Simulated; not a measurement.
`FB1OCO1` + NH₃ → `NB1OCO1` + H–F at 400 K and 1 bar (ligand exchange at a B–F bond).

Gas-phase electronic energies from the program, PBE0-D4/def2-TZVP geometries. CBS: MP2 limit from def2 TZ/QZ plus the TZ coupled-cluster correction, frozen cores. This one scheme is used for every species. One conformer a species, not always the lowest.

```json
{"species": "`FB1OCO1`", "CCSD(T)/CBS energy (Eh)": "-314.30554", "H − E (kJ/mol)": "135.8", "S (J/(mol·K))": "296.2"}
{"species": "NH₃", "CCSD(T)/CBS energy (Eh)": "-56.50880", "H − E (kJ/mol)": "104.2", "S (J/(mol·K))": "203.1"}
{"species": "`NB1OCO1`", "CCSD(T)/CBS energy (Eh)": "-270.40461", "H − E (kJ/mol)": "202.3", "S (J/(mol·K))": "313.3"}
{"species": "H–F", "CCSD(T)/CBS energy (Eh)": "-100.39570", "H − E (kJ/mol)": "36.5", "S (J/(mol·K))": "182.2"}
```

H − E and S are ideal-gas, rigid-rotor, harmonic terms from PBE0-D4/def2-TZVP, for one conformer and one mirror image of each species. 1 Eh = 2625.50 kJ/mol, R = 8.31446 J/(mol·K).

Problem. By hand: ΔE, ΔH, ΔS and ΔG.

Solution. ΔE = (-270.40461) + (-100.39570) − (-314.30554) − (-56.50880) = 0.01403 Eh = 36.8 kJ/mol. Δ(H − E) = 202.3 + 36.5 − 135.8 − 104.2 = -1.2, so ΔH = 35.6 kJ/mol. ΔS = 313.3 + 182.2 − 296.2 − 203.1 = -3.8 J/(mol·K). ΔG = 35.6 − 400 × (-3.8)/1000 = 37.1 kJ/mol.

Problem. By hand: the equilibrium constant, and the temperature at which ΔG would vanish if ΔH and ΔS stayed fixed.

Solution. log₁₀ K = −ΔG/(RT ln 10) = -4.8. ΔH and −TΔS have one sign here, so there is no such temperature.

The number of gas molecules stays the same, so ΔS is small and ΔH decides. A doubt of 5 kJ/mol in ΔE shifts log₁₀ K by 0.7 here. Other conformers and mirror images would add mixing entropy, several J/(mol·K) or more a flexible species. These are equilibria of isolated gas molecules and say nothing of rates. Largest T1 diagnostic: 0.013 (customary marks: 0.02 for closed shells, 0.045 for open ones).

ΔS is within the doubt of such terms, so its sign, and with it that verdict, could turn.

Wall-clock times of runs on species here (2 to 9 atoms): PBE0-D4/def2-TZVP relaxation (4 runs), 0.76 to 19 s each; PBE0-D4/def2-TZVP vibrational analysis (4 runs), 1.2 s to 1.8 min each. They ran on 2 threads of various AMD EPYC and Arm Neoverse processors (where recorded). Some hosts were shared, and the program was a development build.
